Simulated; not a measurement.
Results of a calculation; reference values are marked as such.
All-electron atom: the platinum ion Pt+ in [Xe] 4f14 5d8 6d1 (not the ground configuration). Code: a radial shooting solver on a logarithmic mesh with Libxc functionals. Model: Dirac Kohn-Sham, PW91, spin-unpolarised, spherical densities, point nucleus; open shells fill j = l - 1/2 first.

Unscreened Slater integrals over Kohn-Sham orbitals (eV). Large and small components are both included. Empty in this configuration: 6s1/2.

integral           value
F0(6d3/2,6d3/2)   4.0740
F2(6d3/2,6d3/2)   2.2246
F0(6d3/2,5d5/2)   5.2184
F2(6d3/2,5d5/2)  0.82539
G2(6d3/2,5d5/2)  0.21433
G4(6d3/2,5d5/2)  0.17083
F0(6d3/2,5d3/2)   5.2290
F2(6d3/2,5d3/2)  0.79290
G0(6d3/2,5d3/2)  0.17903
G2(6d3/2,5d3/2)  0.21188
F0(6d3/2,5p3/2)   5.3086
F2(6d3/2,5p3/2)  0.58100
G1(6d3/2,5p3/2)  0.31037
G3(6d3/2,5p3/2)  0.21077
F0(6d3/2,6s1/2)   5.0531
G2(6d3/2,6s1/2)  0.55127
F0(5d5/2,5d5/2)   15.525
F2(5d5/2,5d5/2)   7.9961
F4(5d5/2,5d5/2)   5.2689
F0(5d5/2,5d3/2)   15.798
F2(5d5/2,5d3/2)   8.1355
G2(5d5/2,5d3/2)   8.1250
G4(5d5/2,5d3/2)   5.3580
F0(5d5/2,5p3/2)   17.822
F2(5d5/2,5p3/2)   8.7444
G1(5d5/2,5p3/2)   10.527
G3(5d5/2,5p3/2)   6.4932
F0(5d5/2,6s1/2)   11.328
G2(5d5/2,6s1/2)   2.9536
F0(5d3/2,5d3/2)   16.087
F2(5d3/2,5d3/2)   8.2978
F0(5d3/2,5p3/2)   18.251
F2(5d3/2,5p3/2)   9.0986
G1(5d3/2,5p3/2)   11.144
G3(5d3/2,5p3/2)   6.8758
F0(5d3/2,6s1/2)   11.415
G2(5d3/2,6s1/2)   2.7362
F0(5p3/2,5p3/2)   21.665
F2(5p3/2,5p3/2)   11.662
F0(5p3/2,6s1/2)   11.987
G1(5p3/2,6s1/2)   1.0155
F0(6s1/2,6s1/2)   9.7028

Run time: the run behind this took 0.23 s on one thread (processor not recorded).
